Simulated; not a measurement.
Problem. Species: U74+. Configuration: [Ar] (the NIST ground configuration). Method: non-relativistic Kohn-Sham, LDA (Slater exchange, Perdew-Wang correlation), spin-unpolarised, spherical densities, point nucleus; relativity is left out, which matters for an element this heavy; computed with a radial shooting solver on a logarithmic mesh with Libxc functionals. Some entries of the table are withheld. Estimate them.

| orbital | occ. | eigenvalue (Ry) | r(max) (bohr) |
|---|---|---|---|
| 1s | 2 | -7838.147 | 0.01092 |
| 2s | 2 | -1723.590 | (1) |
| 2p | 6 | (2) | 0.04549 |
| 3s | 2 | -705.0497 | 0.1530 |
| 3p | 6 | (3) | (4) |
| 3d | 0 | (5) | 0.1095 |
| 4s | 0 | -380.0349 | 0.2980 |

Solution. 
(1) 2s r(max) (bohr): 0.05880
(2) 2p eigenvalue (Ry): -1687.110
(3) 3p eigenvalue (Ry): -690.5477
(4) 3p r(max) (bohr): 0.1425
(5) 3d eigenvalue (Ry): -667.7768

Run time: the calculation behind this needed 0.06 s (wall time) on one thread (processor not recorded).
